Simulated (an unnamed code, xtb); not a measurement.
## Relative energy of two conformers of C3H9ISi

We compare I, `CC[Si@H](C)I`, a singlet, with II, `CC[Si@H](C)I`, a singlet. Both are isolated molecules in the gas phase, relaxed with PBE0-D3(BJ)/def2-SVP.

I (Å):

```
atom    x (Å)    y (Å)    z (Å)
   C   0.9913   0.0986   0.9037
   C   1.1498   0.2729  -0.6027
   C  -1.8366  -0.3728  -1.2587
   I   0.3764  -3.1296  -1.2529
  Si  -0.0426  -0.7253  -1.6581
   H  -0.0115   0.3985   1.2465
   H   1.1400  -0.9511   1.2015
   H   1.7219   0.7072   1.4583
   H   2.1728   0.0128  -0.9232
   H   1.0019   1.3297  -0.8942
   H   0.2356  -0.4984  -3.1072
   H  -2.0569   0.6933  -1.4329
   H  -2.5051  -0.9740  -1.8922
   H  -2.0566  -0.6078  -0.2066
```

II (Å):

```yaml
atoms:
  - { symbol: C, position_ang: [0.0687, -1.7919, -1.4454] }
  - { symbol: C, position_ang: [0.4637, -0.8676, -0.2952] }
  - { symbol: C, position_ang: [-2.0124, 1.0127, -0.5969] }
  - { symbol: I, position_ang: [-0.1563, 1.3406, 2.3992] }
  - { symbol: Si, position_ang: [-1.0084, -0.0665, 0.5560] }
  - { symbol: H, position_ang: [-0.4598, -1.2491, -2.2450] }
  - { symbol: H, position_ang: [-0.5937, -2.6045, -1.1067] }
  - { symbol: H, position_ang: [0.9527, -2.2625, -1.9035] }
  - { symbol: H, position_ang: [1.1288, -0.0601, -0.6465] }
  - { symbol: H, position_ang: [1.0347, -1.4165, 0.4724] }
  - { symbol: H, position_ang: [-1.8751, -1.1045, 1.1915] }
  - { symbol: H, position_ang: [-1.3825, 1.8010, -1.0362] }
  - { symbol: H, position_ang: [-2.8441, 1.4928, -0.0608] }
  - { symbol: H, position_ang: [-2.4332, 0.4044, -1.4140] }
```

Problem. Estimate E(II) − E(I) at the level CCSD(T)/def2-SVP + ΔMP2/def2-TZVPP.

Solution. Too close to call at this level: CCSD(T)/def2-SVP + ΔMP2/def2-TZVPP gives E(II) − E(I) = +0.30 kcal/mol.

How the difference moves with the method:

```tsv
level	geometry	E(II) − E(I) (kcal/mol)	departure from the last row (kcal/mol)	job, with rough time for the two
PBE0-D3(BJ)/def2-SVP	PBE0-D3(BJ)/def2-SVP	+0.54	+0.24	optimisation, 2.5 min
HF/def2-SVP	PBE0-D3(BJ)/def2-SVP	+0.08	−0.22	part of the CCSD(T) run
MP2/def2-SVP	PBE0-D3(BJ)/def2-SVP	+0.44	+0.14	part of the CCSD(T) run
CCSD(T)/def2-SVP	PBE0-D3(BJ)/def2-SVP	+0.39	+0.09	single point
CCSD(T)/def2-SVP + ΔMP2/def2-TZVPP	PBE0-D3(BJ)/def2-SVP	+0.30		single point, 3.9 min
```

The largest departure from CCSD(T)/def2-SVP + ΔMP2/def2-TZVPP is that of PBE0-D3(BJ)/def2-SVP, 0.24 kcal/mol. Levels run at GFN2-xTB geometries aren't shown. The last row adds to CCSD(T) the change of the MP2 difference between the two basis sets, here −0.09 kcal/mol.

With harmonic frequencies from PBE0-D3(BJ)/def2-SVP (ideal gas, rigid rotor, one conformer each, 298.15 K, 1 atm): the zero-point term adds −0.04 kcal/mol; ΔH is +0.31 and ΔG +0.12 kcal/mol.

The correlated steps freeze 12 core orbitals; the filled d shell of I is correlated, in a basis made for valence electrons. Atoms past krypton carry core potentials in the def2 sets and no spin–orbit term is included. Programs: unnamed code; the last row on 2 threads of Intel(R) Xeon(R) Processor @ 2.50GHz (Skylake/Cascade Lake) on a shared host.
